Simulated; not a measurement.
Breaking the B1–Cl2 bond in BCl (multiplicity 1 held). Energies count from the point at 1.722 Å.


Restricted levels (R-, RO-) in cc, def2 and unpolarised 6-31G sets keep to the state of the molecule at rest. U- levels take the lowest unrestricted solution at each point, which mixes spins at long bonds. Curves can end on different states.

Frozen-core correlation.

The values were computed with an electronic-structure code.

Q: One of these levels gives 5.558 eV for the energy at R = 6.886 Å. Which?
A) R-SCS-MP2/cc-pV(T+d)Z
B) R-CCSD(T)/cc-pV(T+d)Z
C) R-PBE/cc-pV(T+d)Z
D) U-PBE/cc-pV(T+d)Z

A: C, R-PBE/cc-pV(T+d)Z. The others give 5.034 (U-PBE/cc-pV(T+d)Z), 6.243 (R-SCS-MP2/cc-pV(T+d)Z), -3.399 (R-CCSD(T)/cc-pV(T+d)Z). The negative value is a failure of restricted CCSD(T), whose curve turns over at long bonds, and not the bond's true energy.

Doubts at one or more of the structures used: a restricted determinant that unrestricted orbitals would lower (R-PBE/cc-pV(T+d)Z, R-SCS-MP2/cc-pV(T+d)Z, R-CCSD(T)/cc-pV(T+d)Z); a spin-contaminated determinant (U-PBE/cc-pV(T+d)Z); other coupled-cluster roots lie near (R-CCSD(T)/cc-pV(T+d)Z); T1 above 0.05 (R-CCSD(T)/cc-pV(T+d)Z).
